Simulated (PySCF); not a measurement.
Compound: C₇H₆.
Geometry (GFN2-xTB, Å), atoms numbered from 1 in this order:
```
atom  x, y, z in Å
C1     2.9534   -0.7318    0.4547
C2     2.1708    0.1641    0.2878
C3     1.2547    1.2196    0.0925
C4    -0.0392    0.9983   -0.0712
C5    -1.4056    1.4229   -0.2864
C6    -1.1832    0.1172   -0.1722
C7    -1.6631   -1.2633   -0.1501
H8     3.6401   -1.5108    0.6000
H9     1.6583    2.2237    0.0829
H10   -2.0836    2.2289   -0.4303
H11   -1.1650   -1.8338   -0.9347
H12   -1.4005   -1.7238    0.8029
H13   -2.7415   -1.3107   -0.2936
```

The closed-shell SCF was solved with PySCF and density fitting under several settings on one GFN2-xTB geometry (grid level 2 and gas phase unless stated).

```json
{"settings": "PBE0/pcSseg-1", "basis functions": "149", "SCF cycles": "14", "E (Eh)": "-269.8146", "HOMO (eV)": "-5.68", "LUMO (eV)": "-0.49", "dipole (D)": "3.65"}
{"settings": "PBE0/def2-SVPD", "basis functions": "188", "SCF cycles": "14", "E (Eh)": "-269.6639", "HOMO (eV)": "-5.68", "LUMO (eV)": "-0.54", "dipole (D)": "3.65"}
```

**Question.** Estimate the rows for these settings: (1) PW91/STO-3G, start guess sap; (2) revPBE/MINI, fitting basis def2-universal-jkfit, energy threshold 1e-07 Eh.

**Answer.** 
```json
{"settings": "PW91/STO-3G, start guess sap", "basis functions": "41", "SCF cycles": "14", "E (Eh)": "-266.7197", "HOMO (eV)": "-2.71", "LUMO (eV)": "0.87", "dipole (D)": "3.04"}
{"settings": "revPBE/MINI, fitting basis def2-universal-jkfit, energy threshold 1e-07 Eh", "basis functions": "41", "SCF cycles": "9", "E (Eh)": "-267.8265", "HOMO (eV)": "-7.22", "LUMO (eV)": "-3.98", "dipole (D)": "3.11"}
```

**Question.** Over all rows, what range does the HOMO–LUMO gap span?

**Answer.** From 3.24 eV (revPBE/MINI, fitting basis def2-universal-jkfit, energy threshold 1e-07 Eh) to 5.19 eV (PBE0/pcSseg-1). The functional of the narrowest has no exact exchange, that of the widest 25 % exact exchange.

**Question.** And the dipole moment?

**Answer.** From 3.04 D to 3.65 D; the largest is 1.20 times the smallest, and the median is 3.38 D.

**Question.** Compare two rows with the functional PBE0: PBE0/pcSseg-1 and PBE0/def2-SVPD. Which energy is lower, and by how much?

**Answer.** PBE0/pcSseg-1 (149 functions) lies 0.1507 Eh or 95 kcal/mol below PBE0/def2-SVPD (188 functions). The smaller set gives the lower energy; the two sets aren't nested, so the variational bound doesn't order them by size.

Cycle counts include a coarse-grid stage where the run had one.

Wall times with 13 atoms in the input: revPBE/MINI NMR shielding, 16 s; PW91/STO-3G NMR shielding, 18 s; PBE0/pcSseg-1 NMR shielding, 59 s; TDDFT PBE0/def2-SVPD, 75 s. They ran on one thread (processor not recorded). This isn't a like-for-like benchmark.
